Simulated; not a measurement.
Saddle point of CH9FSi2, singlet (CH₈Si₂ ([CH3][SiH2][SiH3]) + HF → Si₂H₅F ([F][SiH2][SiH3]) + CH₄; bonds formed: Si1–F7, C2–H6; bonds broken: Si1–C2, H6–F7), PBE0-D4/def2-TZVP structure:

Si1  (-0.300, -0.738, 0.118)
C2  (-0.399, 0.828, 1.561)
H3  (-1.794, -0.579, 0.056)
H4  (-0.157, -2.100, 0.680)
Si5  (0.399, -0.240, -2.055)
H6  (0.725, 0.271, 1.205)
F7  (1.590, -0.423, 0.663)
H8  (-0.907, 1.552, 0.928)
H9  (0.309, 1.396, 2.183)
H10  (-1.094, 0.340, 2.241)
H11  (0.641, 1.228, -2.131)
H12  (-0.665, -0.583, -3.038)
H13  (1.652, -0.952, -2.410)
(Å)

Energies are electronic, without zero-point energy. Barriers and step energies count from the start structure reached by relaxing down the imaginary mode; all methods use the PBE0-D4 structures, on which another method's saddle can fall below an end. Computed with an electronic-structure code (basis: def2-TZVPP, with def2-QZVPP for the basis limit); correlated methods freeze the cores. B3LYP uses VWN-RPA correlation. Extrapolation: Hartree–Fock as exp(−7.88 √X), correlation as X^−2.97.

```json
{"method": "SPW92", "barrier (eV)": "1.124", "step energy (eV)": "-1.020"}
{"method": "PBE-D4", "barrier (eV)": "1.435", "step energy (eV)": "-1.117"}
{"method": "BLYP-D4", "barrier (eV)": "1.575", "step energy (eV)": "-1.281"}
{"method": "r2SCAN-D4", "barrier (eV)": "1.525", "step energy (eV)": "-1.257"}
{"method": "B97M-V", "barrier (eV)": "1.698", "step energy (eV)": "-1.321"}
{"method": "PBE0-D4", "barrier (eV)": "?", "step energy (eV)": "-1.150"}
{"method": "B3LYP-D4", "barrier (eV)": "?", "step energy (eV)": "-1.305"}
{"method": "r2SCAN0-D4", "barrier (eV)": "1.670", "step energy (eV)": "-1.252"}
{"method": "BHLYP-D4", "barrier (eV)": "?", "step energy (eV)": "-1.375"}
{"method": "CAM-B3LYP-D4", "barrier (eV)": "1.698", "step energy (eV)": "-1.343"}
{"method": "wB97X-V", "barrier (eV)": "1.696", "step energy (eV)": "-1.281"}
{"method": "wB97M-V", "barrier (eV)": "1.648", "step energy (eV)": "-1.258"}
{"method": "B2PLYP", "barrier (eV)": "1.752", "step energy (eV)": "-1.329"}
{"method": "PBE-QIDH", "barrier (eV)": "1.739", "step energy (eV)": "-1.208"}
{"method": "RPA on PBE", "barrier (eV)": "1.774", "step energy (eV)": "-1.288"}
{"method": "HF", "barrier (eV)": "2.413", "step energy (eV)": "-1.567"}
{"method": "MP2", "barrier (eV)": "1.741", "step energy (eV)": "-1.240"}
{"method": "CCSD", "barrier (eV)": "1.922", "step energy (eV)": "-1.292"}
{"method": "CCSD(T)", "barrier (eV)": "1.813", "step energy (eV)": "-1.250"}
```

Q: Fill in the withheld barriers. (Judge from chemistry; the value comes from the calculation.)

A: Computed: BHLYP-D4 1.903; PBE0-D4 1.627; B3LYP-D4 1.707 eV. Each is the energy of the saddle less that of the start structure, by the same method.

For comparison, the barrier by CCSD(T) at an estimated basis limit (MP2 extrapolated from triple and quadruple zeta, plus CCSD(T) − MP2 in triple zeta) is 1.783 eV.

No T1 diagnostic of these runs exceeds 0.014.

Labels in which every atom is bracketed show which atoms are joined, not bond orders.

For scale, one of the runs: CCSD(T)/def2-TZVPP, 272 basis functions, launched by `dft run in.yaml --threads 8 --pin off --events-out ev --progress --plain --max-ram 19148MiB`. Time: 23 s of wall clock on 8 CPU threads of an Intel Xeon 6975P-C; the host was shared. Peak host memory: 7.6 GiB.
